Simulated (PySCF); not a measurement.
## Frontier levels across methods

Species: C4H10Si.
Geometry (PBE0-D3(BJ)/def2-SVP, Å), atoms numbered from 1 in this order:
```
atom  x, y, z in Å
C1    -1.484    1.465    0.633
C2    -0.909    0.362    0.132
C3    -1.583   -0.482   -0.914
Si4    0.792   -0.165    0.742
C5     2.016   -0.296   -0.682
H6    -0.993    2.080    1.394
H7    -2.475    1.798    0.301
H8    -1.694   -1.525   -0.574
H9    -0.986   -0.519   -1.841
H10   -2.582   -0.097   -1.170
H11    0.686   -1.505    1.409
H12    1.267    0.830    1.753
H13    2.102    0.664   -1.212
H14    3.015   -0.578   -0.315
H15    1.695   -1.061   -1.406
```

Basis pcSseg-1 throughout (PySCF), one geometry. Isolated species at its PBE0-D3(BJ)/def2-SVP geometry (one conformer only).

Problem. How do the orbital energies, the gap and the dipole change with the method?

Solution. 
| method | kind | HOMO (eV) | LUMO (eV) | gap (eV) | μ (D) | SCF cycles |
| --- | --- | --- | --- | --- | --- | --- |
| BLYP | GGA | -6.15 | -0.91 | 5.25 | 0.85 | 14 |
| B97-D | GGA | -6.26 | -0.96 | 5.30 | 0.86 | 14 |
| OPBE | GGA | -6.30 | -0.98 | 5.32 | 0.88 | 14 |
| KT2 | GGA | -6.33 | -1.05 | 5.27 | 0.84 | 14 |
| PBE | GGA | -6.33 | -1.07 | 5.26 | 0.88 | 14 |
| KT3 | GGA | -6.33 | -1.02 | 5.31 | 0.81 | 14 |
| BP86 | GGA | -6.42 | -1.16 | 5.26 | 0.89 | 14 |
| LDA | LDA | -6.47 | -1.27 | 5.20 | 0.91 | 14 |
| B97-2 | global hybrid | -7.19 | -0.12 | 7.07 | 0.83 | 12 |
| B3LYP | global hybrid | -7.21 | -0.27 | 6.93 | 0.82 | 13 |
| PBE0 | global hybrid | -7.44 | -0.08 | 7.37 | 0.83 | 12 |
| mPW1PW91 | global hybrid | -7.46 | -0.08 | 7.38 | 0.82 | 12 |
| BHandHLYP | global hybrid | -8.38 | 1.06 | 9.44 | 0.77 | 12 |
| CAM-B3LYP | range-separated hybrid | -8.74 | 1.11 | 9.85 | 0.79 | 12 |
| wB97X-D | range-separated hybrid | -9.28 | 1.73 | 11.02 | 0.80 | 12 |
| HF | Hartree–Fock | -9.80 | 3.68 | 13.49 | 0.74 | 9 |
| LC-wPBE | range-separated hybrid | -10.15 | 2.23 | 12.38 | 0.79 | 11 |

The HOMO spans 4.00 eV, from BLYP down to LC-wPBE, and the gap runs from 5.20 eV (LDA) to 13.49 eV (HF). Over the methods BLYP (0 %), B97-D (0 %), OPBE (0 %), KT2 (0 %), PBE (0 %), KT3 (0 %), BP86 (0 %), LDA (0 %), B97-2 (21 %), B3LYP (20 %), PBE0 (25 %), mPW1PW91 (25 %), BHandHLYP (50 %), HF (100 %), a straight line through the gap against the share of exact exchange rises by 0.82 eV for each 10 % (correlation coefficient 1.000). The dipole ranges from 0.74 D (HF) to 0.91 D (LDA). This basis has no diffuse functions.

Run times: 13 timed runs behind this (inputs of 15 atoms) needed 5.2 to 21 s of wall time each (median 15 s), on one thread (processor not recorded). Among them: HF/pcSseg-1 NMR shielding, 5.2 s; mPW1PW91/pcSseg-1 NMR shielding, 11 s; wB97X-D/pcSseg-1 NMR shielding, 15 s; CAM-B3LYP/pcSseg-1 NMR shielding, 15 s; BLYP/pcSseg-1 NMR shielding, 18 s; LC-wPBE/pcSseg-1 NMR shielding, 21 s. The times give a sense of scale, and aren't a controlled comparison.
